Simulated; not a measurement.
`[SiH3][SiH]1CO[SiH2]1` + `FCCl` → `Cl[SiH]1CO[SiH2]1` + `FC[SiH3]`  (formal exchange of groups at the Si–Si bond)

Isolated molecules relaxed with PBE0-D4/def2-TZVP; ΔE leaves out vibrations. CCSD(T)/CBS is the MP2 limit (def2-TZVPP, def2-QZVPP) plus CCSD(T) − MP2 in def2-TZVPP, frozen cores. This one scheme is used for every species. DFT in def2-TZVPP.

```csv
level,ΔE (kJ/mol)
PBE-D4,-101.7
CCSD/CBS(def2),-123.6
```

(1) What does CCSD(T)/CBS give? (An estimate is asked.)

Largest T1 diagnostic among the species: 0.014.

Answers

(1) Computed: -120.0 kJ/mol. The listed levels differ from it by 18.3, -3.6 kJ/mol.

In def2-TZVPP, CCSD(T) changes the Hartree–Fock value by +18.2 kJ/mol (the triples alone add +3.7 kJ/mol) and MP2 changes it by +9.7 kJ/mol. From PBE to PBE0 (25 % exact exchange), in def2-TZVPP and without D4, ΔE moves by −5.9 kJ/mol.

CCSD(T)/CBS has its own doubt, a few kJ/mol and more with outer-core shells, so smaller differences from it don't rank the levels.

Wall-clock times of runs on species here (5 to 13 atoms): PBE-D4/def2-TZVPP single point (4 runs), 0.7 to 3.5 s each; CCSD(T)/def2-TZVPP single point (4 runs), 2.4 s to 4.2 min each. They ran on 2 to 4 threads of Arm Neoverse V1 or Arm Neoverse V2. The hosts were shared, so the times are rough. The program was a development build.
